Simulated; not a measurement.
Rg I, configuration [Rn] 5f14 6d10 7s1 (a chosen configuration; the ground configuration is not known). All-electron calculation, non-relativistic Kohn-Sham, SOGGA, spin-unpolarised, spherical densities, point nucleus; relativity is left out, which matters for an element this heavy. Program: a radial shooting solver on a logarithmic mesh with Libxc functionals.

Local quantities along the radius. ELF = 1/(1 + alpha^2) is the electron localisation function; alpha = (tau - tau_W)/tau_unif compares the Pauli kinetic energy density with that of the uniform gas.

```
   r/bohr * ELF (the largest magnitude, 0.999, reaches the edge; | marks zero)
0.0005334 |                                                      *
0.0007524 |                                                      *
 0.001053 |                                                      *
 0.001485 |                                                      *
 0.002078 |                                                      *
 0.002932 |                                                      *
 0.004102 |                                                      *
 0.005787 |                                                     *
 0.008097 |                                                   *
  0.01142 |                                          *
  0.01598 |                      *
  0.02237 |                   *
  0.03155 |                                  *
  0.04415 |                                    *
  0.06227 |                      *
  0.08714 |                            *
   0.1229 |                                 *
    0.172 |                   *
   0.2426 |                                     *
   0.3395 |                    *
   0.4789 |                             *
   0.6702 |                                  *
   0.9453 |                  *
    1.323 |                                   *
    1.866 |                             *
    2.611 |             *
    3.683 |       *
    5.154 |       *
     7.27 |          *
    10.17 |          *
```

On this mesh the ELF has minima near r = 0.019, 0.074, 0.17, 0.40, 0.95, 4.4 bohr, which separate the shells, and maxima near 0.037 (0.70), 0.10 (0.65), 0.24 (0.69), 0.57 (0.71), 1.6 (0.66).

The run behind this took 0.16 s on one thread (processor not recorded).
